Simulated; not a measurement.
Species: C$_{3}$H$_{10}$OSi, SMILES `CC(C)[SiH2]O` (charge 0, multiplicity 1).

### Question
Give a relaxed geometry from CAM-B3LYP-D3(BJ)/def2-TZVPD.

### Answer
Several could match; the one computed here: the end point of this relaxation (other conformers can exist; outside a Z-matrix the atoms follow the SMILES, hydrogens last).
Cartesian coordinates (Å) in one orientation:
```xyz
15

C     -0.962    -0.767    -0.971
C     -0.345    -0.166     0.292
C     -1.094     1.092     0.733
Si     1.476     0.204     0.066
O      2.343    -1.119    -0.408
H     -0.446    -1.675    -1.283
H     -0.916    -0.060    -1.803
H     -2.014    -1.016    -0.812
H     -0.417    -0.907     1.097
H     -1.040     1.871    -0.031
H     -2.151     0.878     0.902
H     -0.690     1.508     1.658
H      2.021     0.743     1.338
H      1.653     1.198    -1.014
H      2.582    -1.784     0.238
```
